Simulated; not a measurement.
Geometry (Å), basis def2-TZVPP:
```xyz
2

Pb     0.00000     0.00000    -0.37640
S      0.00000     0.00000     1.92906
```

Output of a run of the program:

```
Functional definition: PBE
integrals: 0.04 GiB planned
730 factors; integrals over basis functions are off by at most 9.8e-4 eV
mean field: 0.33 GiB planned
mean field evaluation 1: about -16076.5420 eV, gradient 3.8e1 eV
mean field evaluation 2: about -16076.5412 eV, gradient 3.8e1 eV
mean field evaluation 4: about -16081.3663 eV, gradient 9.9e0 eV
mean field evaluation 8: about -16081.5935 eV, gradient 7.4e-1 eV
mean field evaluation 16: about -16081.5957 eV, gradient 3.9e-5 eV
mean field evaluation 32: about -16071.3869 eV, gradient 1.5e1 eV
mean field -16081.59565669 eV, -590.9877398864 hartree, gradient 1.7e-6 eV, S^2 0.000000; 0 other end points of the search recorded, 0 dependent functions left out
14 core orbitals not correlated
reference -16037.88540878 eV, -589.3814179037 hartree; 5, 5 occupied and 73, 73 virtual orbitals, 730 factors
Total energy: -16049.12372550 eV, -589.7944184253 hartree
```

Problem. Write an input that produces this run.

Solution. Several could match; the one computed here: 
Input:
```yaml
crystal:
  periodic: [false, false, false]
  atoms:
    - {symbol: Pb, position_ang: [-0.00000000, -0.00000000, -0.37640212]}
    - {symbol: S, position_ang: [0.00000000, 0.00000000, 1.92906087]}
basis:
  gaussian:
    orbitals: def2-TZVPP
hamiltonian:
  xc: pbe
magnetization: {spin_polarized: false}
correlation: {method: rpa, electrons: outside_noble_gas}
```
